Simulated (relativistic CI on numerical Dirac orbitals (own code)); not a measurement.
**Slater and spin-orbit integrals, Fl46+**

These numbers are calculated, not measured: Dirac-Coulomb-Breit CI, KLI orbitals optimised for each configuration, a model potential for QED, unscaled Slater integrals (own radial code, finite nucleus).

Slater integrals F^k, G^k are unscaled and averaged over j, outside the closed core [Kr] 4d10 4f14; ζ comes from projecting the Hamiltonian with its Breit term on Σ l·s of the shell.

- 5s2.5p5.5d: ζ(5p) = 1.5868e+06, F^2(5p,5d) = 213650, G^1(5p,5d) = 259790, G^3(5p,5d) = 166760, ζ(5d) = 153220 cm⁻¹; <r>(5p) = 0.4565, <r^2>(5p) = 0.2345, <r>(5d) = 0.4921, <r^2>(5d) = 0.273 (bohr units).
- 5s2.5p5.5f: ζ(5p) = 1.5882e+06, F^2(5p,5f) = 207350, G^2(5p,5f) = 191450, G^4(5p,5f) = 135020, ζ(5f) = 29936 cm⁻¹; <r>(5p) = 0.4565, <r^2>(5p) = 0.2345, <r>(5f) = 0.5057, <r^2>(5f) = 0.2904 (bohr units).
- 5s.5p6.5d: G^2(5s,5d) = 188720, ζ(5d) = 152980 cm⁻¹; <r>(5s) = 0.413, <r^2>(5s) = 0.1907, <r>(5d) = 0.492, <r^2>(5d) = 0.2728 (bohr units).

Averages of the first 10 configurations, taken without configuration mixing, which lowers the lowest level and can move excited configurations by several eV; other configurations of the list can lie among them:

```json
{"Configuration": "5s2.5p6", "Parity": "even", "States": "1", "Average energy above the lowest level (eV)": "0.1"}
{"Configuration": "5s2.5p5.5d", "Parity": "odd", "States": "60", "Average energy above the lowest level (eV)": "302.9"}
{"Configuration": "5s2.5p5.5f", "Parity": "even", "States": "84", "Average energy above the lowest level (eV)": "553.0"}
{"Configuration": "5s.5p6.5d", "Parity": "even", "States": "20", "Average energy above the lowest level (eV)": "627.9"}
{"Configuration": "5s2.5p5.5g", "Parity": "odd", "States": "108", "Average energy above the lowest level (eV)": "775.3"}
{"Configuration": "5s.5p6.5f", "Parity": "odd", "States": "28", "Average energy above the lowest level (eV)": "878.5"}
{"Configuration": "5s2.5p5.6s", "Parity": "odd", "States": "12", "Average energy above the lowest level (eV)": "648.3"}
{"Configuration": "5s.5p6.5g", "Parity": "even", "States": "36", "Average energy above the lowest level (eV)": "1100.8"}
{"Configuration": "5p6.5d2", "Parity": "even", "States": "45", "Average energy above the lowest level (eV)": "1260.6"}
{"Configuration": "5p5.5d3", "Parity": "odd", "States": "720", "Average energy above the lowest level (eV)": "1561.5"}
```

Timing: the calculation behind this took 1.4 s of wall time on one thread of Arm Neoverse V1. The host was shared with other jobs.
